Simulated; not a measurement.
Reactions of CH$_{2}$BBrO (`O=CBBr`).

Calculated with an electronic-structure code (gas phase, PBE0-D4/def2-TZVP geometries, no zero-point term in ΔE). CBS: MP2 limit from def2 TZ/QZ plus the TZ coupled-cluster correction, frozen cores. This one scheme is used for every species, atoms too. DFT in def2-TZVPP. B3LYP here is the variant with VWN-RPA as its local correlation; programs differ in this. No spin–orbit coupling; open shells (•) take unrestricted orbitals. Spin–orbit coupling would lower the free atoms: a little for B, C, O; clearly for Br. Elements past krypton have def2 core potentials. For Br, Sn outer-core shells are correlated without core-valence functions, so the limit isn't a true one: a few kJ/mol of doubt a bond, and 10 to 20 or more in all where bonds break to atoms. Scalar relativity is left out up to krypton. Each species was taken in one conformer, which may not be the lowest. Close contacts that the SMILES don't draw, and that count in the energies: B···O 1.95 Å in `O=CB[SiH2]F`.

| reaction | MP2/CBS(def2) (eV) | B3LYP-D4 (eV) | HF/CBS(def2) (eV) | CCSD(T)/CBS(def2) (eV) |
| --- | --- | --- | --- | --- |
| `O=CBBr` + NH₃ → `NBBr` + `C=O` | -1.54 | -1.54 | -1.61 | -1.50 |
| `O=CBBr` + `F[SiH3]` → `O=CB[SiH2]F` + HBr | 1.12 | 1.00 | 1.36 | 1.05 |
| `O=CBBr` + `[SiH3]C1=C[SiH2]1` → `O=CB[SiH3]` + `BrC1=C[SiH2]1` | 1.73 | 1.58 | 1.92 | 1.68 |
| `O=CBBr` + HCl → `ClBBr` + `C=O` | -1.05 | -0.98 | -1.02 | -0.99 |
| `O=CBBr` → B• + Br• + C• + 2 H• + O• | 24.36 | 23.54 | 16.76 | 23.51 |
| `O=CBBr` + `C[O][SnH3]` → `COBBr` + `O=[CH][SnH3]` | -1.13 | -1.22 | -1.15 | -1.14 |
| `O=CBBr` + CH₃OH → `COBBr` + `C=O` | -1.63 | -1.62 | -1.71 | -1.60 |
| `O=CBBr` + CH₃OH → `COBC=O` + HBr | -0.65 | -0.76 | -0.80 | -0.70 |
| `O=CBBr` + HCl → `O=CBCl` + HBr | -0.04 | -0.09 | -0.12 | -0.05 |
| `O=CBBr` + `OC=S` → `O=COC=S` + `BBr` | -0.21 | -0.22 | -0.33 | -0.20 |

Largest T1 diagnostic: 0.021, for `O=CB[SiH3]`.

Wall-clock times of runs on species here (2 to 10 atoms): PBE0-D4/def2-TZVPP single point (21 runs), 0.2 to 8.5 s each; B3LYP-D4/def2-TZVPP single point (21 runs), 0.25 to 11 s each; PBE0-D4/def2-TZVP relaxation (21 runs), 0.65 s to 2.3 min each; CCSD(T)/def2-TZVPP single point (21 runs), 0.25 s to 3.5 min each; PBE0-D4/def2-TZVP vibrational analysis (21 runs), 1.5 s to 4.5 min each. They ran on 2 threads of various AMD EPYC, Arm Neoverse and Intel Xeon processors (where recorded). Some hosts were shared with other jobs. The program was a development build.
